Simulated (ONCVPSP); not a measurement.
# Building the ONCV potential for Ca (PBE, scalar-relativistic).

The input file (ONCVPSP 4.0.1):

```
# ATOM AND REFERENCE CONFIGURATION
# atsym  z   nc   nv     iexc    psfile
  Ca 20.00    3    4        4      upf
#
#   n    l    f
    1    0    2.00
    2    0    2.00
    2    1    6.00
    3    0    2.00
    3    1    6.00
    4    0    1.75
    4    1    0.25
#
# PSEUDOPOTENTIAL AND OPTIMIZATION
# lmax
    3
#
#   l,   rc,      ep,       ncon, nbas, qcut
    0    0.40    0.00    4    8   37.90
    1    2.50    0.00    5    8    5.60
    2    2.70    0.03    4    8    3.10
    3    2.05    0.19    3    8    6.10
#
# LOCAL POTENTIAL
# lloc, lpopt,  rc(5),   dvloc0
    4    5    0.30    0.00
#
# VANDERBILT-KLEINMAN-BYLANDER PROJECTORs
# l, nproj, debl
    0    2    2.60
    1    2    1.50
    2    2    1.30
    3    1    1.10
#
# MODEL CORE CHARGE
# icmod, fcfact, rcfact
    0    0.00    0.00
#
# LOG DERIVATIVE ANALYSIS
# epsh1, epsh2, depsh
   -3.00    5.00    0.02
#
# OUTPUT GRID
# rlmax, drl
    6.00    0.01
#
# TEST CONFIGURATIONS
# ncnf
    4
# nvcnf
#   n    l    f
    4
    3    0    2.00
    3    1    6.00
    4    0    2.00
    4    1    0.00
#
    4
    3    0    2.00
    3    1    6.00
    4    0    1.00
    4    1    0.00
#
    4
    3    0    2.00
    3    1    6.00
    4    0    0.00
    4    1    0.00
#
    4
    3    0    2.00
    3    1    6.00
    4    0    0.00
    4    1    1.00
#
```

Command:

```bash
oncvpsp.x < Ca.dat > Ca.out
```

Resulting log (shortened: citation, most of the input echo, consistency checks and plot data are left out):

```
[... start of the log left out ...]
     eigenvalue =   0.1900
     asymptotic potential =   0.6900
     half-point radius = 11.8811

Calculating optimized projector #   1

 for l=   3

    Fraction of norm inside rc  0.001619
    Optimizing pswf for qcut=   6.11 a_B^-1,  ecut=  18.65 Ha
    Residual kinetic energy error=  2.37D-08 Ha

    Energy error per electron        Cutoff
         Ha          eV             Ha
         0.01000     0.27211        0.72
         0.00100     0.02721        1.65
         0.00010     0.00272        4.96
         0.00001     0.00027        9.35

Construct Vanderbilt / Kleinmman-Bylander projectors

B matrix Hermiticity error, ll=   0
   1   2    6.4350E-05

  Orthonormal projector coefficients  1.1615E+02  1.3302E+01

B matrix Hermiticity error, ll=   1
   1   2    2.8994E-05

  Orthonormal projector coefficients  1.0087E+01 -1.7980E+00

B matrix Hermiticity error, ll=   2
   1   2   -3.8909E-05

  Orthonormal projector coefficients -6.1542E+00 -3.6898E+00
oncvpsp: lschvkbb ERROR   1   0 100
```

The run stopped because the bound-state solver with the separable projectors failed.

The run took about 2.4 s on one core of a shared server CPU.
